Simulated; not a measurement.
A set of 12 reactions (ligand exchange), with CCSD(T)/CBS values in kJ/mol:

```csv
reaction,ΔE
`C[N](C)[Sn][NH2]` + HCl → `[NH2][Sn][Cl]` + `CNC`,-101.5
`[AlH2][NH][SiH2]CCl` + HBr → `ClC[SiH2]Br` + `[NH2][AlH2]`,-22.8
`BrBB1C=C1` + CH₃OH → `COBBr` + `B1C=C1`,-136.6
`[CH3][AlH][O][GaH2]` + HCl → `[CH3][AlH][Cl]` + `[OH][GaH2]`,-18.5
`O[SiH]([SiH3])[SiH2]S` + `[OH][AlH2]` → `O[SiH]([SiH3])[O][AlH2]` + `[SiH3]S`,-125.4
`O[SiH]([SiH3])[SiH2]S` + `[OH][AlH2]` → `[AlH2][O][SiH2]S` + `O[SiH2][SiH3]`,-116.8
`C[Si](C)(C)[CH2][Ga]([Cl])[Cl]` + CH₃NH₂ → `C[NH][Ga]([Cl])[Cl]` + `C[Si](C)(C)C`,-22.1
`O[Si](F)([SiH3])I` + `O[SiH2][SeH]` → `O[SiH2][Se][SiH3]` + `O[SiH](F)I`,-69.0
`[CH3][Ti]([OH])([F])[F]` + `O=C/C=C\O` → `[CH3][Ti-]1([OH])([F])[O]C=CC=[O+]1` + H–F,-8.8
`[AlH2][NH][SiH2]CCl` + H₂S → `S[SiH2]CCl` + `[NH2][AlH2]`,11.4
`O[SiH](F)O[SiH2]F` + `[AlH2][SH]` → `F[SiH2][S][AlH2]` + `O[SiH](O)F`,56.4
`C[SiH](F)S[SiH3]` + `C=N` → `C=N[SiH](C)F` + `[SiH3]S`,19.3
```

Computed with an electronic-structure code on PBE0-D4/def2-TZVP structures; ΔE is electronic, products minus reactants. CCSD(T)/CBS is the MP2 limit (def2-TZVPP, def2-QZVPP) plus CCSD(T) − MP2 in def2-TZVPP, frozen cores. This one scheme is used for every species. Functionals use def2-TZVPP. B3LYP here is the variant with VWN-RPA as its local correlation; programs differ in this. Elements past krypton have def2 core potentials. For Br, Ga, I, Se, Sn, Ti outer-core shells are correlated without core-valence functions, which leaves a few kJ/mol of doubt a bond. Scalar relativity is left out up to krypton. Each species was taken in one conformer, which may not be the lowest. Close contacts that the SMILES don't draw, and that count in the energies: Cl···Al 2.61 Å in `[AlH2][NH][SiH2]CCl`.

Problem. Give the mean, mean absolute and largest difference (level minus CCSD(T)/CBS, kJ/mol) for: PBE-D4, r2SCAN-D4, PBE0-D4, B3LYP-D4, r2SCAN, PBE0, B3LYP, HF/def2-TZVPP, MP2/def2-TZVPP, CCSD/def2-TZVPP, HF/def2-QZVPP, MP2/def2-QZVPP, HF/CBS(def2), CCSD/CBS(def2). (An estimate is asked.)

Solution. Computed: 
| level | mean | mean absolute | largest |
| --- | --- | --- | --- |
| PBE-D4 | 7.7 | 12.8 | 29.8 |
| r2SCAN-D4 | 2.0 | 5.0 | 19.9 |
| PBE0-D4 | 4.3 | 8.9 | 19.5 |
| B3LYP-D4 | 1.7 | 4.2 | 16.0 |
| r2SCAN | 1.3 | 5.7 | 23.7 |
| PBE0 | 2.0 | 10.3 | 30.3 |
| B3LYP | -2.3 | 10.5 | 34.4 |
| HF/def2-TZVPP | -12.9 | 18.6 | -37.5 |
| MP2/def2-TZVPP | -0.7 | 3.9 | -8.1 |
| CCSD/def2-TZVPP | -0.4 | 4.3 | -8.5 |
| HF/def2-QZVPP | -13.0 | 19.6 | -40.2 |
| MP2/def2-QZVPP | -1.6 | 3.4 | -9.7 |
| HF/CBS(def2) | -13.1 | 19.7 | -40.5 |
| CCSD/CBS(def2) | -1.9 | 3.0 | -6.2 |

The largest T1 diagnostic in the set is 0.023, for `[CH3][Ti-]1([OH])([F])[O]C=CC=[O+]1` (customary mark 0.02).

CCSD(T)/CBS is a level of theory with its own doubt, and the functionals carry their triple-zeta basis error, so these figures describe this set and don't rank the functionals.

Wall-clock times of runs on species here (2 to 19 atoms): PBE-D4/def2-TZVPP single point (42 runs), 0.2 to 8 s each on 2 to 4 threads, plus one NVIDIA H100 GPU for 3 of the runs; r2SCAN-D4/def2-TZVPP single point (42 runs), 0.45 to 10 s each on 2 to 4 threads, plus one NVIDIA H100 GPU for 3 of the runs; MP2/def2-QZVPP single point (30 runs), 4.8 to 39 s each on 2 to 4 threads, plus one NVIDIA H100 GPU for 3 of the runs; PBE0-D4/def2-TZVP vibrational analysis (38 runs), 1.2 s to 4.6 min each on 2 to 4 threads, plus one NVIDIA H100 GPU for one of the runs. They ran on various AMD EPYC, Arm Neoverse and Intel Xeon processors (where recorded). Some hosts and some GPUs were shared with other jobs. The program was a development build.
